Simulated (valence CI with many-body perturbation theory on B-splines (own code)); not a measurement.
The numbers below are computed, except where a source is named.
# A CI+MBPT run for Lv⁸³⁺

Level of theory: valence CI with perturbative core correlation (CI+MBPT): five valence electrons over a frozen Dirac-Fock core [Ar] 3d10, a basis of 6 s, 6 p, 5 d, 3 f, 1 g functions for each j, with the one-electron correlation potential Σ1 (screened to all orders), the two-electron term Σ2, the three-electron term Σ3, Breit, model QED; selected single and double excitations, second order for the rest, scaled by the run's own slope (own B-spline code, finite nucleus).

Command, and the settings that its task file holds:

```sh
python run_cv.py task.json out
```

```
atom Lv  Z=116  mass_number=293  rms_radius_fm=6.1226
core [Ar] 3d10
valence 4s2 4p3
avg = 1
basis = S
breit = 1
cap = 20000
capref = 1200
cscale = 1
de = 0.0
dress = 0
eps = 2e-08
extrap = 1
h = 0.27
hh = 1
l2 = 3
lcore = 6
maxit = 60
n2 = 5
natural = 1
nlev = 30
nno = [3, 3, 3, 2, 1]
nroot = 26
nsp = [3, 3, 2, 1, 0]
pt2 = 1
qed = 1
rpa = 1
s1 = 1
s2 = 1
s3 = 1
screen = 1
tol = 2e-05
whole = 1
```

It took 46 s on 1 thread of Arm Neoverse V1, on a shared host.

Log. The first blocks belong to the next ion, which gives the ionisation energy. Fields: 2J, parity (1 odd), roots, reference size, generating configurations, candidates as configurations/state functions, variational space P, stored matrix elements, Davidson steps; e2 is the range of second-order energies in hartree. The first line gives the box (bohr), its intervals, the orbitals and the steps of their self-consistent field. Window is the range of levels sought, series limit the energy at which the first omitted orbital would enter, core excitation an estimate of the first excitation out of the core, left out the lowest levels not solved, and shifts from estimates the range by which levels moved from their first estimate, all in cm⁻¹.

```
rmax 1.4 intervals 53 orbitals 36 references ['4s2 4p3', '4s2 4p2 4d', '4s 4p4', '4s2 4p2 4f', '4s2 4p 4d2'] scf 3 t 1.2
2J=0 par=0 roots 2 ref 22 generators 5 cand 2465/3814 P 828/1178 nnz 0 it 0
2J=0 par=0 roots 2 ref 22 generators 7 cand 2352/3928 P 1136/1671 nnz 0 it 5
   second order: generators 10 cand 2977/5375 e2 -0.00001 -0.00000
reference levels 507, estimated 108, window 13934623 1/cm; series limit 25830180, core excitation 34155774
2J=3 par=1 roots 5 ref 46 generators 6 cand 5149/41775 P 1033/3999 nnz 1.6e+06 it 6
2J=3 par=1 roots 5 ref 46 generators 16 cand 9789/100735 P 3217/17822 nnz 2.5e+07 it 7
   second order: generators 24 cand 9110/104654 e2 -0.00008 -0.00002
2J=3 par=0 roots 7 ref 75 generators 7 cand 6120/54143 P 1008/3996 nnz 1.6e+06 it 5
2J=3 par=0 roots 7 ref 75 generators 19 cand 10981/117070 P 3359/19989 nnz 3.1e+07 it 9
   second order: generators 34 cand 11095/135423 e2 -0.00016 -0.00003
2J=5 par=0 roots 7 ref 82 generators 7 cand 6228/62302 P 918/3994 nnz 1.6e+06 it 5
2J=5 par=0 roots 7 ref 82 generators 19 cand 11227/143684 P 3134/19997 nnz 3.2e+07 it 9
   second order: generators 33 cand 11417/174852 e2 -0.00025 -0.00008
2J=5 par=1 roots 6 ref 44 generators 9 cand 7903/80775 P 927/3995 nnz 1.7e+06 it 5
2J=5 par=1 roots 6 ref 44 generators 16 cand 10423/134437 P 3127/19973 nnz 3e+07 it 5
   second order: generators 31 cand 12266/189201 e2 -0.00072 -0.00013
2J=7 par=1 roots 3 ref 33 generators 7 cand 6682/73063 P 914/3989 nnz 1.7e+06 it 4
2J=7 par=1 roots 3 ref 33 generators 10 cand 7859/95079 P 2819/19997 nnz 3.5e+07 it 6
   second order: generators 21 cand 10672/175624 e2 -0.00023 -0.00005
2J=1 par=1 roots 4 ref 29 generators 5 cand 4429/21128 P 1329/3995 nnz 1.4e+06 it 5
2J=1 par=1 roots 4 ref 29 generators 13 cand 8177/53512 P 3207/11818 nnz 1e+07 it 6
   second order: generators 23 cand 9631/69022 e2 -0.00005 -0.00003
2J=1 par=0 roots 5 ref 46 generators 7 cand 6001/32499 P 1356/3997 nnz 1.4e+06 it 5
2J=1 par=0 roots 5 ref 46 generators 15 cand 9231/59835 P 3820/14935 nnz 1.5e+07 it 6
   second order: generators 30 cand 9930/70884 e2 -0.00006 -0.00002
2J=7 par=0 roots 4 ref 65 generators 7 cand 7214/83781 P 852/3997 nnz 1.7e+06 it 5
2J=7 par=0 roots 4 ref 65 generators 14 cand 10390/142838 P 2774/19997 nnz 3.2e+07 it 6
   second order: generators 27 cand 11705/199441 e2 -0.00081 -0.00016
2J=9 par=0 roots 2 ref 43 generators 6 cand 6366/68622 P 956/3980 nnz 1.7e+06 it 4
2J=9 par=0 roots 2 ref 43 generators 9 cand 7811/97650 P 3006/19998 nnz 3.2e+07 it 5
   second order: generators 20 cand 9064/130806 e2 -0.00018 -0.00007
2J=9 par=1 roots 1 ref 16 generators 3 cand 3777/39230 P 878/3990 nnz 2e+06 it 4
2J=9 par=1 roots 1 ref 16 generators 6 cand 5663/58644 P 1806/11647 nnz 1.6e+07 it 5
   second order: generators 9 cand 7282/96083 e2 -0.00010 -0.00010
left out: unestimated 18016784, estimated 15558892, shifts from estimates -62 to 37
operators 2.0
```

The Davidson iterations converged.

No measured spectrum was set against this ion. As an estimate, large intervals hold to a few tenths of a per cent, small ones and those within an open d or f shell to about a per cent. The start configuration was taken from a lighter ion of the sequence.

- Valence energy: -1562.282 hartree
- Ionisation energy: 7243.2 eV
- Reference configurations for the orbitals: 4s2 4p3, 4s2 4p2 4d, 4s 4p4, 4s2 4p2 4f, 4s2 4p 4d2
- Radial orbitals: 36
- Box radius: 1.364 bohr
- Largest variational space: 19998
- Lowest levels: (4s^2 4p1/2^2 4p3/2) J=3/2 0.0, (4s^2 4p1/2^2 4d3/2) J=3/2 315.4, (4s^2 4p1/2^2 4d5/2) J=5/2 532.2, (4s^2 4p1/2^2 4f5/2) J=5/2 865.2, (4s^2 4p1/2^2 4f7/2) J=7/2 935.7, (4s^2 4p1/2 4p3/2^2) J=3/2 1165.8, (4s^2 4p1/2 4p3/2^2) J=5/2 1174.7, (4s^2 4p1/2 4p3/2^2) J=1/2 1187.9, (4s 4p1/2^2 4p3/2^2) J=5/2 1388.4, (4s 4p1/2^2 4p3/2^2) J=1/2 1417.0, (4s 4p1/2^2 4p3/2^2) J=3/2 1418.3, (4s^2 4p1/2 4p3/2 4d3/2) J=5/2 [a] 1478.2, (4s^2 4p1/2 4p3/2 4d3/2) J=3/2 [a] 1480.3, (4s^2 4p1/2 4p3/2 4d3/2) J=1/2 [a] 1480.5 eV

Levels are named by their leading jj configuration (3d3/2^4 stands for four electrons in 3d with j = 3/2), which in mixed levels can hold well under half, so a name can repeat and another be missing. Letters in brackets count levels of one name in rising energy.
